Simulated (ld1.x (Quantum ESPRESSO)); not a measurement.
## Ho: TM pseudisation with PBEsol, fully relativistic reference atom.

ld1.x (Quantum ESPRESSO) 7.5 input, shortened:

```
&input
   title='Ho', zed=67., rel=2, dft='PBESOL', iswitch=3,
   config='[Xe] 4f10 5d2 6s1 6p0', rel_dist='average'
 /
 &inputp
   pseudotype=2, tm=.true., lloc=2,
   nlcc=.false.
 /
3
5S  1  0   2.00   0.00  1.85  1.85  0.0
5P  2  1   6.00   0.00  1.80  1.80  0.0
5D  3  2   2.00   0.00  2.35  2.35  0.0
 &test
   configts(1)='5s2 5p6 5d2 6s1 6p0'
 /
```

Open shells are filled in proportion to 2j + 1 (rel_dist='average').

Occupied shells without a wave of their own: 6s. They enter only through the test configuration that unscreens the potential.

All-electron outer shells of the reference configuration (PBEsol, scalar-relativistic, ld1.x):

```csv
shell,level (eV),outermost node (bohr),outermost maximum (bohr)
4d,-164.95,0.25,0.52
5s,-53.15,0.61,1.13
5p,-27.96,0.66,1.28
4f,-8.14,–,0.52
6s,-3.99,1.52,3.30
5d,-1.57,0.74,1.95
6p,-1.18,1.85,4.63
```

Task: Does the generator finish with these settings?

Result: Yes, a potential is produced.

Task: Estimate the cutoffs (Ry, on a coarse ladder) from which the occupation-weighted sum of valence levels, in a spherical-Bessel basis at the reference potential, stays within 10 and 1 mRy of its value at 400 Ry.

Result: 45 Ry and 70 Ry.

Task: What does a ghost test show?

Result: Ghost state, extra bound levels that the all-electron valence spectrum of the same l lacks: p3/2 at -1791.4 eV. A true bound ghost makes a file unfit for plane-wave use.

Task: Tests: 5s2 5p6 5d1 6s2 6p0; 5s2 5p6 5d1 6s1 6p0; 5s2 5p6 5d1 6s0 6p0; 5s2 5p5 5d1 6s2 6p0; 5s2 5p6 5d0 6s2 6p0; 5s2 5p6 5d0 6s0 6p0; 5s2 5p6 5d1.5 6s1.5 6p0. Which has the largest error in its energy relative to the reference configuration, and how large is it?

Result: 5s2 5p5 5d1 6s2 6p0, with -919 meV (all-electron minus pseudo) on +32.34 eV.

Time and hardware: the run behind this took 5.1 s of wall time on one thread (processor not recorded).
